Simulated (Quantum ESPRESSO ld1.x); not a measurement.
The numbers below are computed, except where a source is named.
Neutral protactinium, configuration [Rn] 5f2 6d1 7s2. Level of theory: Dirac Kohn-Sham, PBEsol, spin-unpolarised, spherical densities, point nucleus; open shells fill j = l - 1/2 first (ld1.x of Quantum ESPRESSO 7.5).

Normalised radial functions P(r) = r R(r) (large component), r in bohr:

```
   r/bohr * 7s1/2 (the largest magnitude, 0.548, reaches the edge; | marks zero)
 0.002732                             | *
 0.003762                             | *
  0.00518                             | *
 0.007191                             | *
 0.009904                             |*
  0.01364                             |*
  0.01878                            *|
  0.02587                           * |
  0.03562                          *  |
  0.04905                           * |
  0.06755                             |*
  0.09303                             |   *
   0.1281                             |   *
   0.1764                            *|
    0.243                       *     |
   0.3346                           * |
   0.4608                             |      *
   0.6345                             |      *
   0.8738                        *    |
    1.213               *             |
    1.671                         *   |
    2.301                             |              *
    3.168                             |                          *
    4.363                             |                        *
    6.008                             |              *
    8.274                             |    *
    11.39                             |*
```

7s1/2: eigenvalue -4.136 eV, 6 radial nodes at r = 0.0157, 0.0644, 0.165, 0.363, 0.776, 1.80 bohr, <r> = 4.14 bohr, 90 % of the charge inside 6.04 bohr.

The run behind this took 0.97 s on one thread (processor not recorded).
